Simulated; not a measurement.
Q: These are the eigenvalues of the occupied orbitals of an atom or ion with whole-number occupations (eV). Calculated with a radial shooting solver on a logarithmic mesh with Libxc functionals: scalar-relativistic Kohn-Sham, PBE, spin-unpolarised, spherical densities, point nucleus.

orbital  eigenvalue
1s        -166544.1
2s        -33020.94
2p        -25607.12
3s        -8708.146
3p        -6715.789
3d        -5387.839
4s        -2409.096
4p        -1764.190
4d        -1258.102
4f        -766.7254
5s        -591.2974
5p        -381.0989
5d        -202.3830
6s        -100.4526
6p         -49.3491
5f         -38.8638
7s         -14.2570
6d         -11.8069

Which element is it, and in what charge state? The configuration may be excited.

A: Z = 106, seaborgium, charge +1: Sg+ in [Rn] 5f14 6d3 7s2. The list shows which subshells hold electrons but not how many an open one holds; the 1s level, -6120.4 hartree, gives Z - s = 110.6 by -(Z - s)^2/2, which with screening and relativity narrows Z to a few neighbours, and the depths of the outer levels then fix element, charge and occupations together.

Timing: the calculation behind this took 0.23 s of wall time on one thread (processor not recorded).
